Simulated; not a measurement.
Reaction (ligand exchange at the Sn–F bond): `C[O][Sn][F]` + NH₃ → `C[O][Sn][NH2]` + H–F

Computed with an electronic-structure code on PBE0-D4/def2-TZVP structures; ΔE is electronic, products minus reactants. CCSD(T)/CBS adds triple-zeta CCSD(T) − MP2 to the extrapolated MP2 energy (def2 sets, frozen cores). This one scheme is used for every species. Functionals use def2-TZVPP. def2 core potentials past Kr. For Sn outer-core shells are correlated without core-valence functions, which leaves a few kJ/mol of doubt a bond. One conformer a species, not always the lowest.

(1) Is it downhill or uphill in electronic energy at CCSD(T)/CBS, and by how much? (Estimate.)

(2) What do these levels give: PBE0-D4, r2SCANh-D4, r2SCAN0-D4, ωB97X-V, revPBE, BLYP, CCSD/def2-SVP, CCSD(T)/def2-SVP, MP2/def2-TZVPP, HF/def2-QZVPP, MP2/def2-QZVPP, SCS-MP2/def2-QZVPP? (An estimate is asked.)

Largest T1 diagnostic among the species: 0.017.

Answers

(1) The calculation gave: Uphill: ΔE = +17.8 kcal/mol.

(2) The calculation gave: PBE0-D4 18.3, r2SCANh-D4 19.4, r2SCAN0-D4 18.7, ωB97X-V 20.3, revPBE 21.3, BLYP 22.9, CCSD/def2-SVP 19.8, CCSD(T)/def2-SVP 19.4, MP2/def2-TZVPP 16.2, HF/def2-QZVPP 21.6, MP2/def2-QZVPP 17.0, SCS-MP2/def2-QZVPP 18.3 kcal/mol.

Leaving LDA and LC-ωPBE aside and taking each functional with its dispersion term where it has one, the values, not all of them listed here, spread over 4.7 kcal/mol, from PBE-QIDH to B97M-V. LDA lies −3.3 kcal/mol from PBE without D4. From BLYP to BHLYP (50 % exact exchange), in def2-TZVPP and without D4, ΔE moves by −2.0 kcal/mol.

Wall-clock times of runs on species here (2 to 9 atoms): PBE0-D4/def2-TZVPP single point (4 runs), 0.15 to 3.9 s each; CCSD(T)/def2-SVP single point (4 runs), 0.15 to 8.6 s each; B97M-V/def2-TZVPP single point (4 runs), 0.45 to 11 s each; PBE0-D4/def2-TZVP vibrational analysis (4 runs), 1.2 s to 2.9 min each. They ran on 2 to 4 threads of AMD EPYC 7R13 (where recorded). Some hosts were shared with other jobs. The program was a development build.
